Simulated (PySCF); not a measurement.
Ligands exchanged one at a time, In NH2-N(CH3)2. Isolated molecules, 0 K electronic values unless said otherwise. One relaxed conformer stands for each flexible species; it need not be the lowest. Strings in code marks are SMILES.

The S1–T1 gap (TDA) from two functionals at the same geometries (PBE0-D3(BJ)/def2-SVP), both in PySCF: PBE-D3(BJ)/def2-TZVP and B3LYP-D3(BJ)/def2-TZVP. B3LYP has the VWN-RPA correlation part, as in Gaussian. Excitations are Tamm–Dancoff values on a coarser integration grid. The basis has no diffuse functions, so Rydberg states are missing or too high.

```
species                                                   B3LYP-D3(BJ)/def2-TZVP (eV)
--------------------------------------------------------  ---------------------------
0 of 3 NH2 replaced by N(CH3)2 (`[NH2][In]([NH2])[NH2]`)                         0.73
1 of 3 NH2 replaced by N(CH3)2                                                   0.33
2 of 3 NH2 replaced by N(CH3)2                                                   0.34
```

**Question.** What does PBE-D3(BJ)/def2-TZVP give for each?

**Answer.** 
- 0 of 3 NH2 replaced by N(CH3)2 (`[NH2][In]([NH2])[NH2]`): 0.62
- 1 of 3 NH2 replaced by N(CH3)2: 0.27
- 2 of 3 NH2 replaced by N(CH3)2: 0.29
Over these rows, drawn at random from the members with no instability flagged (it was tested for open shells, ions and some series alone), PBE minus B3LYP-D3(BJ): mean -0.08 eV, from -0.11 eV to -0.05 eV.
